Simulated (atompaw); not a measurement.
## Building the PAW (atompaw) potential for thallium (Tl) (PBEsol, scalar-relativistic).

Input for atompaw 4.2.0.5:

```
Tl 81
GGA-PBESOL scalarrelativistic loggrid 2001 logderivrange -3 5 201
6 6 5 4 0 0
6 0 1
6 1 2
0 0 0
c
c
c
c
c
v
c
c
c
c
v
c
c
c
c
2
2.95 2.30 2.45 2.15
y
-0.5
n
y
0.15
n
y
0.15
y
0.7
n
custom rrkj gramschmidtortho besselshape
bessel
2.95
1.95
2.95
2.95
2.95
2.95
PWSCFOUT
UPFDX 0.0125d0 UPFXMIN -7.d0 UPFZMESH 81.d0
END
```

Command:

```bash
atompaw < Tl.input > Tl.log
```

The program printed (summary file):

```
Completed calculations for Tl (AE)

 Exchange-correlation type: GGA, Perdew-Burke-Ernzerhof modified (PBEsol)

 Radial integration grid is logarithmic
 r0 =   8.4913029E-05 h =   6.8779554E-03   n =      2001 rmax =   8.0000000E+01

 Scalar relativistic calculation

 AEatom converged in  33 iterations
   nz     =  81.00
   delta  =       3.082405941976E-15

 All Electron Orbital energies:
  n  l      occupancy      energy
  1  0      2.0000000E+00 -6.2922964E+03
  2  0      2.0000000E+00 -1.1204619E+03
  3  0      2.0000000E+00 -2.6753986E+02
  4  0      2.0000000E+00 -5.9797545E+01
  5  0      2.0000000E+00 -9.7752015E+00
  6  0      1.0000000E+00 -7.9748834E-01
  2  1      6.0000000E+00 -9.6365390E+02
  3  1      6.0000000E+00 -2.2242174E+02
  4  1      6.0000000E+00 -4.5010481E+01
  5  1      6.0000000E+00 -5.7362627E+00
  6  1      2.0000000E+00 -2.3478750E-01
  3  2      1.0000000E+01 -1.7570737E+02
  4  2      1.0000000E+01 -2.7694133E+01
  5  2      1.0000000E+01 -1.2728884E+00
  4  3      1.4000000E+01 -8.5277725E+00

 Total energy
   Total                    :   -40480.39233270801924

 ---
 Completed calculations for Tl (SC)

 Exchange-correlation type: GGA, Perdew-Burke-Ernzerhof modified (PBEsol)

 Radial integration grid is logarithmic
 r0 =   8.4913029E-05 h =   6.8779554E-03   n =      2001 rmax =   8.0000000E+01

 Scalar relativistic calculation

 SCatom converged in   1 iterations
   nz     =  81.00
   delta  =       3.326129618480E-17

 Valence Electron Orbital energies:
  n  l      occupancy      energy
   6  0      1.0000000E+00 -7.9748834E-01
   6  1      2.0000000E+00 -2.3478750E-01

 Total energy
   Total                    :   -40480.39233270856494
   Valence                  :     -747.16714163959409

 PAW parameters:
       lmax =            2
         rc =    2.9667244337193339
        irc =         1522
   rc_shape =    2.3001304006804379
    rc_vloc =    2.4639058250160519
    rc_core =    2.1620608448503997
   Vloc: truncated form - Vps(r)=A.sin(qr)/r for r<rc
   Projector type: RRKJ pseudization + Gram-Schmidt ortho.
   Bessel compensation charge shape zeroed at   2.3001E+00

 Number of basis functions     6
 No.   n  nodes  l      Energy         Cp coeff         Occ
  1    6    5    0   -0.7974883E+00  0.1000000E+01  0.1000000E+01
  2  999    6    0   -0.5000000E+00 -0.4885981E+00  0.0000000E+00
  3    6    4    1   -0.2347875E+00  0.1000000E+01  0.2000000E+01
  4  999    5    1    0.1500000E+00  0.9473163E-02  0.0000000E+00
  5  999    3    2    0.1500000E+00  0.1000000E+01  0.0000000E+00
  6  999    4    2    0.7000000E+00  0.5055030E-02  0.0000000E+00

 Eigenvalues of overlap operator (in the basis of projectors):
    1        3.13747614E-02
    2        5.43817700E-01
    3        1.17136029E+00
    4        1.36177960E+00
    5        1.93742897E+00
    6        1.47191560E+01

 Orbital leakage outside PAW augmentation regions
   orb  is_core?  %out_of_sphere
   1 0    T           0.00
   2 0    T           0.00
   3 0    T           0.00
   4 0    T           0.00
   5 0    T           0.00
   6 0    F          23.39
   2 1    T           0.00
   3 1    T           0.00
   4 1    T           0.00
   5 1    T           0.01
   6 1    F          61.49
   3 2    T           0.00
   4 2    T           0.00
   5 2    T           1.57
   4 3    T           0.00

 Summary of PAW energies
   Total valence energy     :   -747.16718473982314
   Smooth energy            :      9.61816685440779
   One center               :   -756.78535159423097
   Smooth kinetic           :      1.79339131955694
   Vloc energy              :      2.74447476747640
   Smooth exch-corr         :     -8.50405096008255
   One-center xc            :   -737.01007903262632
```

Note: ghost state, extra bound levels that the all-electron valence spectrum of the same l lacks: d at -11.2 eV. A true bound ghost makes a file unfit for plane-wave use.

The run took about 17 s on one core of a shared server CPU.
